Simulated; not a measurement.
`F[Si](F)([SeH])[SeH]` + `[CH3][In]([F])[F]` → `[CH3][In]([F])[SeH]` + `F[Si](F)(F)[SeH]`  (redistribution)

Isolated molecules relaxed with PBE0-D4/def2-TZVP; ΔE leaves out vibrations. CCSD(T)/CBS is the MP2 limit (def2-TZVPP, def2-QZVPP) plus CCSD(T) − MP2 in def2-TZVPP, frozen cores. Functionals use def2-TZVPP. HSE06 is defined as in plane-wave codes. def2 core potentials past Kr. For In, Se outer-core shells are correlated without core-valence functions, which leaves a few kJ/mol of doubt a bond. Scalar relativity is left out up to krypton. Each species was taken in one conformer, which may not be the lowest.

```json
{"level": "r2SCAN0", "ΔE (kJ/mol)": "-145.4"}
{"level": "HSE06", "ΔE (kJ/mol)": "-136.2"}
```

Q: What does CCSD(T)/CBS give? (Best estimate.)

A: the program gave: -139.6 kJ/mol. The listed levels differ from it by -5.8, 3.4 kJ/mol.

Largest T1 diagnostic among the species: 0.016.

In def2-TZVPP, CCSD(T) changes the Hartree–Fock value by +15.3 kJ/mol (the triples alone add +3.7 kJ/mol) and MP2 changes it by +15.3 kJ/mol. The D4 term adds +5.8 kJ/mol with B3LYP and +3.0 kJ/mol with PBE0; it sums over pairs of atoms, weighted by their polarisabilities, and B3LYP, whose exchange is more repulsive, gets the larger term.

B3LYP here is the variant with VWN-RPA as its local correlation; programs differ in this.

CCSD(T)/CBS has its own doubt, a few kJ/mol and more with outer-core shells, so smaller differences from it don't rank the levels.

Wall-clock times of runs on species here (6 to 8 atoms): PBE0-D4/def2-TZVPP single point (4 runs), 1.6 to 3.3 s each; MP2/def2-QZVPP single point (4 runs), 8 to 20 s each; PBE0-D4/def2-TZVP vibrational analysis (4 runs), 59 s to 2.3 min each; CCSD(T)/def2-TZVPP single point (4 runs), 54 s to 2.7 min each. They ran on 4 threads of various Arm Neoverse and Intel Xeon processors (where recorded). Some hosts were shared, and the program was a development build.
